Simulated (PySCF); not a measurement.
Several orderings of computed values.

Species are written as SMILES; each is one conformer at its optimised geometry, gas phase, non-relativistic unless stated. Electronic properties by PySCF.

Dipoles, sizes and rotational constants follow the conformer. The torsions of the flexible species, by atom-mapped SMILES:
- `[CH3:1][O:2][CH2:3][CH2:4][CH2:5][OH:6]`: C1–O2–C3–C4 -178°, O2–C3–C4–C5 62°, C3–C4–C5–O6 178°, H–O6–C5–C4 65°
- `[CH3:1][CH2:2][CH2:3][CH2:4][C:5](=[O:6])[O:7][SiH3:8]`: C1–C2–C3–C4 180°, C2–C3–C4–C5 178°, C3–C4–C5–O6 -7°, C4–C5–O7–Si8 178°
- `[CH3:1][CH2:2][C:3]1([F:4])[CH2:5][CH2:6]1`: C1–C2–C3–F4 -60°
- `[CH3:1][C:2]([CH3:3])=[CH:4][CH2:5][F:6]`: C2–C4–C5–F6 131°
- `[NH2:1][c:2]1[cH:3][cH:4][cH:5][s:6]1`: H–N1–C2–C3 -22°, H–N1–C2–C3 -153°
- `[F:1][C:2]([F:3])([F:4])[c:5]1[cH:6][cH:7][cH:8][cH:9][n:10]1`: F1–C2–C5–C6 -120°
- `[CH3:1]/[CH:2]=[C:3](/[F:4])[CH2:5][CH3:6]`: C2–C3–C5–C6 119°
- `[CH3:1][CH:2]([CH3:3])[CH2:4][C:5](=[O:6])[O:7][SiH3:8]`: C1–C2–C4–C5 168°, C2–C4–C5–O6 -15°, C4–C5–O7–Si8 178°
- `[CH3:1]/[CH:2]=[CH:3]\[C@H:4]([CH3:5])[F:6]`: C2–C3–C4–C5 -105°

Problem. Rank by static isotropic polarisability, highest first (CAM-B3LYP/def2-SVPD at PBE0-D3(BJ)/def2-SVP geometries).
A. `BrCBr`
B. `CC(C)=CCF`
C. `C(O)CCOC`
D. `CCCCC(=O)O[SiH3]`
E. `C=[CH][Cu]<-[c-]1[nH]cc[nH+]1`
F. `CCC1(F)CC1`

Solution. E (101.1 au), D (94.2 au), B (65.0 au), C (61.5 au), F (59.7 au), A (57.2 au).

Problem. Give the two extremes of that set as polarisability volumes in Å³.

Solution. `BrCBr`: 8.47 Å³; `C=[CH][Cu]<-[c-]1[nH]cc[nH+]1`: 14.98 Å³.

Problem. Rank by lowest triplet excitation (Tamm–Dancoff), highest first (TDA CAM-B3LYP/def2-SVPD at PBE0-D3(BJ)/def2-SVP geometries).
A. `CCC1(F)CC1`
B. `CC(C)=CCF`
C. `CCCCC(=O)O[SiH3]`
D. `BrCBr`

Solution. A (7.59 eV), C (5.42 eV), D (5.08 eV), B (4.23 eV).

Problem. Give the two extremes of that set in kJ/mol.

Solution. `CC(C)=CCF`: 408 kJ/mol; `CCC1(F)CC1`: 733 kJ/mol.

Problem. Rank by smallest rotational constant, highest first (PBE0-D3(BJ)/def2-SVP).
A. `C/C=C(/F)CC`
B. `CC(=CCF)C`
C. `CC(C)CC(=O)O[SiH3]`
D. `FC(F)(F)c1ccccn1`
E. `Nc1cccs1`
F. `COCCCO`
G. `BrCBr`
H. `CCCCC(=O)O[SiH3]`

Solution. E (2.018 GHz), A (1.821 GHz), B (1.543 GHz), F (1.378 GHz), G (1.180 GHz), D (0.839 GHz), C (0.691 GHz), H (0.528 GHz).

Problem. By how much do the two ends of that ranking differ?

Solution. By 1.490 GHz, between `Nc1cccs1` and `CCCCC(=O)O[SiH3]`.

Problem. Rank by electronic spatial extent ⟨r²⟩ about the centre of nuclear charge, lowest first (CAM-B3LYP/def2-SVPD at PBE0-D3(BJ)/def2-SVP geometries).
A. `COCCCO`
B. `CC(C)CC(=O)O[SiH3]`
C. `CCC1(F)CC1`
D. `CC(C)=CCF`

Solution. C (602 bohr²), D (783 bohr²), A (879 bohr²), B (1728 bohr²).

Problem. By how much do the two ends of that ranking differ?

Solution. By 1126 bohr², between `CC(C)CC(=O)O[SiH3]` and `CCC1(F)CC1`.

Problem. Rank by vertical ionisation energy, lowest first (ΔSCF CAM-B3LYP/def2-SVPD at PBE0-D3(BJ)/def2-SVP geometries).
A. `C=[CH][Cu]<-[c-]1[nH]cc[nH+]1`
B. `CCCCC(=O)O[SiH3]`
C. `C/C=C(/F)CC`
D. `C/C=C\[C@H](C)F`
E. `CC(=CCF)C`
F. `CCC1(F)CC1`
G. `BrCBr`

Solution. A (7.30 eV), C (9.09 eV), E (9.31 eV), D (9.61 eV), F (10.21 eV), B (10.53 eV), G (10.66 eV).

Problem. By how much do the two ends of that ranking differ?

Solution. By 3.36 eV, between `BrCBr` and `C=[CH][Cu]<-[c-]1[nH]cc[nH+]1`.

Problem. Rank by lowest singlet excitation, highest first (TDDFT CAM-B3LYP/def2-SVPD at PBE0-D3(BJ)/def2-SVP geometries).
A. `CCC1(F)CC1`
B. `C/C=C\[C@H](C)F`
C. `COCCCO`
D. `BrCBr`
E. `C=[CH][Cu]<-[c-]1[nH]cc[nH+]1`
F. `C/C=C(/F)CC`

Solution. A (7.76 eV), B (7.09 eV), C (6.99 eV), F (6.68 eV), D (5.74 eV), E (4.10 eV).

Problem. By how much do the two ends of that ranking differ?

Solution. By 3.66 eV, between `CCC1(F)CC1` and `C=[CH][Cu]<-[c-]1[nH]cc[nH+]1`.

Wall times with 5 to 20 atoms in the input: PBE0-D3(BJ)/def2-SVP geometry optimisation (8 runs), 16 s to 5.2 min each; TDDFT CAM-B3LYP/def2-SVPD (9 runs), 35 s to 20 min each. They ran on one thread of various Arm Neoverse and Intel Xeon processors (where recorded). This isn't a like-for-like benchmark. Some hosts were shared, so the times are rough.
